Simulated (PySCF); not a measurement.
# Ionising AtO

PBE0; basis At def2-SVP with ECP60, O def2-SVP; scalar-relativistic core potentials; PySCF 2.14. Neutral (UKS): doublet (π ↑), Re = 2.037 Å, ωe = 590 cm⁻¹, De = 1.89 eV, HOMO -6.95 eV, LUMO -3.81 eV.

AtO⁺ (UKS): triplet (π ↑↑), Re = 1.941 Å, ωe = 739 cm⁻¹. The energies at the minima are -337.46563 hartree for AtO and -337.12103 for AtO⁺.

Work out the adiabatic ionisation energy, without and with harmonic zero-point energies (1 hartree = 27.2114 eV, 1 eV = 8065.5 cm⁻¹), and the change of the bond length.

At PBE0: 0.34460 hartree = 9.377 eV between the minima; the zero-point term (739.0 − 590.0)/2 cm⁻¹ = +0.009 eV makes it 9.386 eV. Re changes by -9.6 pm against the neutral. The electron leaves a π orbital, and the shorter bond of the ion fits an antibonding orbital, or a change in how ionic the bond is.

Spin–orbit coupling is left out, which matters for elements this heavy, above all for dissociation energies. States were picked by a PBE0 search and need not be the measured ground states.
